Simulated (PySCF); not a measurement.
Predicted microwave data (PBE0-D3(BJ)/def2-SVP geometry optimisation, gas phase (PySCF)) for one isomer of C5H7B:

```
Rotational constants : A = 4296, B = 3169, C = 1844 MHz
Dipole components    : |μa| = 0.18 D, |μb| = 0.23 D, |μc| = 0.08 D
Inertial defect      : -3.08 u·Å²
κ                    : 0.08
```

Question: Which structure is it? (One computed conformer of each.)
A. `[BH2:1][C:2]1=[CH:3][C:4]/1=[CH:5]/[CH3:6]` with H–B1–C2–C3 -103° and 80°
B. `BC(=C)C#CC`
C. `[CH:1]#[C:2][C:3](=[CH2:4])[BH:5][CH3:6]` with C2–C3–B5–C6 0°

Answer: C. It is C#CC(=C)BC, an asymmetric top. The candidates at the same level (rigid rotor, commonest isotopes):

```json
{"SMILES": "BC(=C)C#CC", "A (MHz)": "9631", "B (MHz)": "1751", "C (MHz)": "1496", "μa (D)": "0.84", "μb (D)": "1.07", "μc (D)": "0.02", "Δ (u·Å²)": "-3.18", "point group": "–", "rotor": "near-prolate asymmetric top"}
{"SMILES": "BC1=CC/1=C/C", "A (MHz)": "6217", "B (MHz)": "2710", "C (MHz)": "1939", "μa (D)": "1.05", "μb (D)": "0.52", "μc (D)": "0.12", "Δ (u·Å²)": "-7.20", "point group": "–", "rotor": "asymmetric top"}
{"SMILES": "C#CC(=C)BC", "A (MHz)": "4296", "B (MHz)": "3169", "C (MHz)": "1844", "μa (D)": "0.18", "μb (D)": "0.23", "μc (D)": "0.08", "Δ (u·Å²)": "-3.08", "point group": "–", "rotor": "asymmetric top"}
```

`BC(=C)C#CC` has A 124 % too high; `BC1=CC/1=C/C` has A 45 % too high. No structure here is proved a minimum.

Time and hardware: 3 timed runs behind this (PBE0-D3(BJ)/def2-SVP geometry optimisation; inputs of 13 atoms) took 34 to 64 s of wall time each, on one thread of Arm Neoverse V1. The hosts were shared, so the times are rough.
